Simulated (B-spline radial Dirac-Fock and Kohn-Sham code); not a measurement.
## Elastic scattering of 122 keV positrons by neutral mendelevium

Level of theory: relativistic (Dirac) partial waves in the static field of the Dirac-Fock atom, without polarisation or absorption potentials; a B-spline atomic structure program.

```csv
θ (°),dσ/dΩ (a₀²/sr),Sherman function
0,1130,0.000
10,0.268,0.001
20,0.0238,0.003
30,0.00540,0.006
40,0.00187,0.009
50,0.000814,0.012
60,0.000417,0.015
70,0.000240,0.018
80,0.000151,0.020
90,0.000102,0.022
100,7.33e-05,0.022
110,5.55e-05,0.022
120,4.40e-05,0.021
130,3.64e-05,0.019
140,3.13e-05,0.016
150,2.78e-05,0.013
160,2.56e-05,0.009
170,2.44e-05,0.005
180,2.40e-05,0.000
```

Q: What integrated cross sections go with this distribution?

A: The total elastic cross section is 0.928 a₀², the first transport cross section 0.00368 a₀² and the second, weighted with (3/2) sin²θ, 0.00915 a₀². The mean deflection is ⟨1 − cos θ⟩ = 0.00396, and 0.034 % of the collisions scatter beyond 90°.

Values without a named source are computed, but for edge energies of neutral atoms, which are taken from tables.
